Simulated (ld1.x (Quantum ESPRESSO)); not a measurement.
**fluorine (F) TM: all-electron and pseudo phase curves**

```json
{
  "Element": "fluorine",
  "Generator": "ld1.x (Quantum ESPRESSO) 7.5",
  "Type": "norm-conserving Troullier–Martins (Kleinman–Bylander form)",
  "Functional": "PBE",
  "Relativity": "scalar-relativistic",
  "Frozen core": "[He]",
  "Valence charge": "7",
  "Reference configuration": "2s2 2p5",
  "Partial waves": "2p (bound): rc 1.75 bohr; 3d channel at 0.5 Ry: rc 1.45 bohr; 2s (bound): rc 0.60 bohr",
  "Local potential": "the s channel",
  "Core correction": "a·sin(br)/r model core, default radius (core density twice the valence density)"
}
```

The phase is arctan(r·u′/u) with u = r·R(r), unwrapped; energies in Ry, scanned from -4 to 5 Ry. A pole is an energy at which the radial function vanishes at the test radius. The pseudo phase is shifted by a multiple of π to meet the all-electron one at the reference energy, and phase errors are pseudo minus all-electron; the curves can meet again beyond the range given. Levels narrower than the energy grid can be missing from the lists of poles.

```csv
channel,radius (bohr),reference energy (Ry),"poles, all-electron","poles, pseudo",unbroken range about the reference energy with phases within 0.05 rad,phase error 1 Ry above the reference energy (rad)
s,1.91,-2.20,-1.79,-1.79,the whole range,-0.000
p,1.91,-0.82,-0.32,-0.31,below 2.0,+0.005
d,1.91,0.50,none,none,the whole range,+0.000
```

Phases in the p channel:

```tsv
E (Ry)	all-electron	pseudo
-4.00	1.297	1.298
-3.76	1.286	1.287
-3.52	1.274	1.275
-3.28	1.261	1.262
-3.04	1.244	1.245
-2.80	1.225	1.226
-2.56	1.200	1.202
-2.32	1.168	1.170
-2.08	1.125	1.127
-1.84	1.061	1.063
-1.60	0.954	0.957
-1.36	0.737	0.742
-1.12	0.175	0.180
-0.88	-0.822	-0.821
-0.64	-1.326	-1.325
-0.40	-1.528	-1.526
-0.16	-1.635	-1.632
0.08	-1.705	-1.700
0.32	-1.758	-1.752
0.56	-1.804	-1.796
0.80	-1.847	-1.836
1.04	-1.890	-1.875
1.28	-1.936	-1.916
1.52	-1.988	-1.961
1.76	-2.048	-2.013
2.00	-2.123	-2.073
2.24	-2.218	-2.147
2.48	-2.343	-2.240
2.72	-2.514	-2.361
2.96	-2.744	-2.520
3.20	-3.040	-2.731
3.44	-3.368	-2.995
3.68	-3.668	-3.291
3.92	-3.904	-3.574
4.16	-4.078	-3.809
4.40	-4.205	-3.990
4.64	-4.299	-4.125
4.88	-4.371	-4.227
```

The calculation behind this took 1.5 s on one thread (processor not recorded).
